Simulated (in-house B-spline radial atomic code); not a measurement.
Successive ionisation energies of mendelevium; each step leads to the configuration of the next row (after the last: [Ar] 3d9). Dirac energy differences include first-order Breit, QED and recoil terms. NIST's values go from ground level to ground level; the uncertainty of those that are theory runs from under 0.1 % in few-electron ions to several per cent in heavy many-electron ones. Computed with a B-spline radial code for spherical atoms: Dirac-Hartree-Fock, average of the configuration, finite nuclei.

```json
{"ion": "Md56+", "configuration": "[Kr] 4d9", "ionisation energy (eV)": "3631.8", "tabulated value (eV)": "3592", "computed minus tabulated (eV)": "40", "highest orbital": "4d5/2", "largest mean radius (bohr)": "0.28383"}
{"ion": "Md57+", "configuration": "[Kr] 4d8", "ionisation energy (eV)": "3714.7", "tabulated value (eV)": "3675", "computed minus tabulated (eV)": "40", "highest orbital": "4d5/2", "largest mean radius (bohr)": "0.28274"}
{"ion": "Md58+", "configuration": "[Kr] 4d7", "ionisation energy (eV)": "3798.2", "tabulated value (eV)": "3762", "computed minus tabulated (eV)": "36", "highest orbital": "4d5/2", "largest mean radius (bohr)": "0.28166"}
{"ion": "Md59+", "configuration": "[Kr] 4d6", "ionisation energy (eV)": "?", "tabulated value (eV)": "?", "computed minus tabulated (eV)": "?", "highest orbital": "?", "largest mean radius (bohr)": "?"}
{"ion": "Md60+", "configuration": "[Kr] 4d5", "ionisation energy (eV)": "3967.2", "tabulated value (eV)": "3926", "computed minus tabulated (eV)": "41", "highest orbital": "4d5/2", "largest mean radius (bohr)": "0.27952"}
{"ion": "Md61+", "configuration": "[Kr] 4d4", "ionisation energy (eV)": "4052.6", "tabulated value (eV)": "4109", "computed minus tabulated (eV)": "-56", "highest orbital": "4d5/2", "largest mean radius (bohr)": "0.27845"}
{"ion": "Md62+", "configuration": "[Kr] 4d3", "ionisation energy (eV)": "4138.6", "tabulated value (eV)": "4194", "computed minus tabulated (eV)": "-55", "highest orbital": "4d5/2", "largest mean radius (bohr)": "0.2774"}
{"ion": "Md63+", "configuration": "[Kr] 4d2", "ionisation energy (eV)": "4225.3", "tabulated value (eV)": "4286", "computed minus tabulated (eV)": "-61", "highest orbital": "4d5/2", "largest mean radius (bohr)": "0.27635"}
{"ion": "Md64+", "configuration": "[Kr] 4d1", "ionisation energy (eV)": "4312.6", "tabulated value (eV)": "4371", "computed minus tabulated (eV)": "-58", "highest orbital": "4d5/2", "largest mean radius (bohr)": "0.27531"}
{"ion": "Md65+", "configuration": "[Ar] 3d10 4s2 4p6", "ionisation energy (eV)": "4888.5", "tabulated value (eV)": "4720", "computed minus tabulated (eV)": "168", "highest orbital": "4p3/2", "largest mean radius (bohr)": "0.27427"}
{"ion": "Md66+", "configuration": "[Ar] 3d10 4s2 4p5", "ionisation energy (eV)": "4975.5", "tabulated value (eV)": "4800", "computed minus tabulated (eV)": "176", "highest orbital": "4p3/2", "largest mean radius (bohr)": "0.27307"}
{"ion": "Md67+", "configuration": "[Ar] 3d10 4s2 4p4", "ionisation energy (eV)": "?", "tabulated value (eV)": "?", "computed minus tabulated (eV)": "?", "highest orbital": "?", "largest mean radius (bohr)": "?"}
{"ion": "Md68+", "configuration": "[Ar] 3d10 4s2 4p3", "ionisation energy (eV)": "?", "tabulated value (eV)": "?", "computed minus tabulated (eV)": "?", "highest orbital": "?", "largest mean radius (bohr)": "?"}
{"ion": "Md69+", "configuration": "[Ar] 3d10 4s2 4p2", "ionisation energy (eV)": "5239.6", "tabulated value (eV)": "5580", "computed minus tabulated (eV)": "-340", "highest orbital": "4p3/2", "largest mean radius (bohr)": "0.26995"}
{"ion": "Md70+", "configuration": "[Ar] 3d10 4s2 4p1", "ionisation energy (eV)": "5328.6", "tabulated value (eV)": "5680", "computed minus tabulated (eV)": "-351", "highest orbital": "4p3/2", "largest mean radius (bohr)": "0.26892"}
{"ion": "Md71+", "configuration": "[Ar] 3d10 4s2", "ionisation energy (eV)": "5934.6", "tabulated value (eV)": "5930", "computed minus tabulated (eV)": "5", "highest orbital": "4s1/2", "largest mean radius (bohr)": "0.24754"}
{"ion": "Md72+", "configuration": "[Ar] 3d10 4s1", "ionisation energy (eV)": "6032.5", "tabulated value (eV)": "6030", "computed minus tabulated (eV)": "2", "highest orbital": "4s1/2", "largest mean radius (bohr)": "0.24664"}
{"ion": "Md73+", "configuration": "[Ar] 3d10", "ionisation energy (eV)": "9551.7", "tabulated value (eV)": "9430", "computed minus tabulated (eV)": "122", "highest orbital": "3d5/2", "largest mean radius (bohr)": "0.135"}
```

Fill in the row of Md59+.

ionisation energy (eV): 3882.4; tabulated value (eV): 3845; computed minus tabulated (eV): 37; highest orbital: 4d5/2; largest mean radius (bohr): 0.28058.

Fill in the row of Md67+.

ionisation energy (eV): 5063.1; tabulated value (eV): 4890; computed minus tabulated (eV): 173; highest orbital: 4p3/2; largest mean radius (bohr): 0.27202.

Fill in the row of Md68+.

ionisation energy (eV): 5151.1; tabulated value (eV): 4970; computed minus tabulated (eV): 181; highest orbital: 4p3/2; largest mean radius (bohr): 0.27098.

Where is the largest jump?

From Md72+ to Md73+, by a factor of 1.58 (6032.5 to 9551.7 eV); the highest orbital goes from 4s1/2 to 3d5/2.

Where a p, d or f electron is removed, the computed value is a mean over both j, so it misses the tabulated one by a part of the spin-orbit splitting; averaging over terms and missing correlation add to the gap, relatively most at low charge.

Time and hardware: 19 timed runs behind this needed 0.43 to 0.83 s of wall time each (median 0.62 s), on one thread (processor not recorded).
